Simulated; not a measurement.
`C[O][In]([F])[Br]` and `C[O][In]([OH])[F]` differ in one atom or group.

PBE0-D4/def2-TZVP geometries, multiplicity 1. Each molecule was computed in one conformer, which needn't be the lowest.

Elements past krypton have def2 core potentials. Scalar relativity is left out up to krypton. Spin–orbit coupling is left out; it splits and shifts lone-pair levels of the heavy atoms by tenths of an eV.

```
                                                                                  property  `C[O][In]([F])[Br]`
                                                     HOMO energy (ωB97M-V/def2-TZVPP) / eV               -10.61
                                                       HOMO–LUMO gap (PBE/def2-TZVPP) / eV                 3.19
                                                         HOMO energy (PBE/def2-TZVPP) / eV                -6.71
                                                     LUMO energy (ωB97M-V/def2-TZVPP) / eV                -0.70
ideal-gas entropy at 298 K and 1 bar (rigid rotor, harmonic PBE0-D4/def2-TZVP) / J/(mol·K)                  403
                                          size of the dipole moment (B3LYP/def2-TZVPP) / D                 1.25
```

**Question.** What does the change do to each property? (Best estimate.)

**Answer.** The calculation gave: 
| property | `C[O][In]([OH])[F]` | shift |
| --- | --- | --- |
| HOMO energy (ωB97M-V/def2-TZVPP) / eV | -10.59 | 0.02 |
| HOMO–LUMO gap (PBE/def2-TZVPP) / eV | 3.40 | 0.21 |
| HOMO energy (PBE/def2-TZVPP) / eV | -6.61 | 0.10 |
| LUMO energy (ωB97M-V/def2-TZVPP) / eV | -0.36 | 0.34 |
| ideal-gas entropy at 298 K and 1 bar (rigid rotor, harmonic PBE0-D4/def2-TZVP) / J/(mol·K) | 386 | -17 |
| size of the dipole moment (B3LYP/def2-TZVPP) / D | 1.97 | 0.72 |

The zero-point energy changes by 32.5 kJ/mol with +3 modes. Dipoles are sizes alone; their direction can turn. Modes under 60 cm⁻¹, often nearly free rotors, make the harmonic entropy too high.

B3LYP here is the variant with VWN-RPA as its local correlation; programs differ in this.

Wall-clock times of runs on species here (8 to 9 atoms): PBE0-D4/def2-TZVPP single point (2 runs), 2.9 to 3.8 s each; B97M-V/def2-TZVPP single point (2 runs), 9.5 to 12 s each; wB97M-V/def2-TZVPP single point (2 runs), 11 to 13 s each; PBE0-D4/def2-TZVP relaxation (2 runs), 34 to 84 s each; PBE0-D4/def2-TZVP vibrational analysis (2 runs), 2.3 to 2.6 min each. They ran on 4 threads of Arm Neoverse V1. The hosts were shared, and the program was a development build.
